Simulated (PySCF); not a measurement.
Choosing a molecule for a target property.

Each SMILES stands for a single optimised conformer of the isolated species, non-relativistic unless stated. Electronic properties by PySCF.

Dipoles, sizes and rotational constants follow the conformer. The torsions of the flexible species, by atom-mapped SMILES:
- `[F:1]/[CH:2]=[C:3]([F:4])\[CH:5]=[CH:6]\[CH2:7][F:8]`: C2–C3–C5–C6 180°, C5–C6–C7–F8 0°
- `[O:1]=[C:2]([OH:3])[c:4]1[cH:5][n:6][cH:7][n:8]1[SiH3:9]`: O1–C2–C4–C5 180°, H–O3–C2–O1 0°
- `[CH2:1]=[CH:2][c:3]1[n:4][c:5]([O:6][SiH3:7])[n:8][o:9]1`: C1–C2–C3–N4 0°, N4–C5–O6–Si7 0°
- `[F:1][CH2:2][C:3]#[C:4][CH2:5][CH:6]([F:7])[F:8]`: C4–C5–C6–F7 -71°

(1) Wanted: HOMO–LUMO gap above 8.1 eV (CAM-B3LYP/def2-SVPD) and static isotropic polarisability below 66 au (CAM-B3LYP/def2-SVPD), at GFN2-xTB geometries. Which candidate meets both?
A. `C=Cc1nc(O[SiH3])no1`
B. `O=C(O)c1cncn1[SiH3]`
C. `F/C=C(F)\C=C\CF`
D. `FCC#CCC(F)F`

(2) Wanted: HOMO energy below -8.7 eV (CAM-B3LYP/def2-SVPD) and lowest triplet excitation (Tamm–Dancoff) above 3.5 eV (TDA CAM-B3LYP/def2-SVPD), at GFN2-xTB geometries. Which candidate meets both?
A. `FCC#CCC(F)F`
B. `C=Cc1nc(O[SiH3])no1`
C. `O=C(O)c1cncn1[SiH3]`
D. `F/C=C(F)\C=C\CF`

Answers

(1) D. Computed values:
```csv
species,HOMO–LUMO gap,static isotropic polarisability
C=Cc1nc(O[SiH3])no1,7.89 eV,92.9 au
F/C=C(F)\C=C\CF,8.02 eV,69.2 au
O=C(O)c1cncn1[SiH3],8.17 eV,91.2 au
FCC#CCC(F)F,10.49 eV,62.5 au
```

(2) A. Computed values:
```
            species  HOMO energy  lowest triplet excitation (Tamm–Dancoff)
        FCC#CCC(F)F     -9.51 eV                                   5.34 eV
C=Cc1nc(O[SiH3])no1     -8.73 eV                                   3.32 eV
O=C(O)c1cncn1[SiH3]     -8.62 eV                                   3.63 eV
    F/C=C(F)\C=C\CF     -8.19 eV                                   3.09 eV
```

Cost: 4 timed runs behind this (TDDFT CAM-B3LYP/def2-SVPD; inputs of 13 to 15 atoms) needed 77 s to 2 min of wall time each, on one thread of Arm Neoverse N1 (where recorded). Some hosts were shared with other jobs.
